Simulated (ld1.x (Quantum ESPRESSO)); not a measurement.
**Varying the TM semilocal potential for Es (Z = 99)**

Base potential:

Es, norm-conserving Troullier–Martins (semilocal form), made with ld1.x (Quantum ESPRESSO) 7.5 (LDA (PZ), scalar-relativistic). Core [Rn], reference 5f11 6d0 7s2 7p0. Waves: 7s (bound): rc 3.50 bohr; 7p (bound, empty): rc 4.05 bohr; 5f (bound): rc 1.20 bohr; 6d (bound, empty): rc 3.40 bohr. Local part: the d channel. Core correction: none.

All-electron outer shells of the reference configuration (LDA (PZ), scalar-relativistic, ld1.x):

```csv
shell,level (eV),outermost node (bohr),outermost maximum (bohr)
6s,-58.44,0.67,1.15
6p,-24.74,0.77,1.43
5f,-4.69,0.38,0.84
7s,-4.22,1.53,3.21
7p,-0.91,2.02,4.98
6d,-0.81,0.93,2.41
```

Cutoffs, loose and tight: the cutoffs (Ry, on a coarse ladder) from which the occupation-weighted sum of valence levels, in a spherical-Bessel basis at the reference potential, stays within 10 and 1 mRy of its value at 400 Ry. They do not see the model core or the augmentation charge, which bear on the density cutoff. Test errors are all-electron minus pseudo excitation energies from the reference, over the configurations 5f11 6d0 7s1 7p0; 5f11 6d0 7s0 7p0; 5f10 6d0 7s0 7p0; 5f9 6d0 7s0 7p0; 5f11 6d0.5 7s1.5 7p0; 5f12 6d0 7s0 7p0; 5f11 6d0 7s1.5 7p0 (two spin-polarised tests are not counted in the largest error). A dash means not determined; rows that change the core or the reference have their own tests.

In the semilocal form every listed channel keeps its own potential, so the choice of the local channel does not act on these tests. It acts once the file is put into the separable form.

A semilocal file is local in each channel, so a ghost entry of none says nothing of the separable form that plane-wave codes build from it.

```tsv
change	outcome	cutoff, loose	cutoff, tight	bound ghosts	largest test error (meV)
base	generated	180 Ry	200 Ry	none	-2433
wave 6d (bound): rc 3.40 bohr becomes 6d (bound): rc 4.52 bohr	generated	180 Ry	200 Ry	none	-2433
wave 7p (bound): rc 4.05 bohr becomes 7p (bound): rc 3.32 bohr	generated	180 Ry	200 Ry	none	-2433
reference 5f11 6d0 7s1.5 7p0	generated	180 Ry	200 Ry	none	+124
local potential the s channel	generated	180 Ry	200 Ry	none	-2432
wave 7s (bound): rc 3.50 bohr becomes 7s (bound): rc 3.66 bohr	generated	180 Ry	200 Ry	none	-2528
wave 5f (bound): rc 1.20 bohr becomes 5f (bound): rc 1.40 bohr	generated	160 Ry	200 Ry	none	-2457
core [Xe] 4f14 5d10, valence charge 21; reference 5f11 6s2 6p6 6d0 7s2 7p0; waves now 6s (bound): rc 1.65 bohr; 6p (bound): rc 2.05 bohr; 6d (bound): rc 3.25 bohr; 5f (bound): rc 1.05 bohr; local potential the f channel	generated, misses its reference levels by 0.27 eV	200 Ry	230 Ry	none	-1437
core correction a·sin(br)/r model core inside 1.48 bohr	generated	180 Ry	200 Ry	none	-3621
functional Wu–Cohen	generated	180 Ry	200 Ry	none	-2469
type RRKJ, which also changes the form from semilocal to separable; local potential the p channel	failed: compute_phi: phi has nodes before r_c	–	–	–	–
```

(1) What comes out with this change to the base: all radii scaled by about 1.40 (s 4.92, p 5.68, d 4.78, f 1.68 bohr)?

Results:

(1) outcome: generated; cutoff, loose: 120 Ry; cutoff, tight: 180 Ry; bound ghosts: none; largest test error (meV): -3941.

Cost: 12 timed runs behind this (1 unconverged or failed) lasted 0.15 to 3.6 s of wall time each (median 2.4 s), on one thread (processor not recorded).
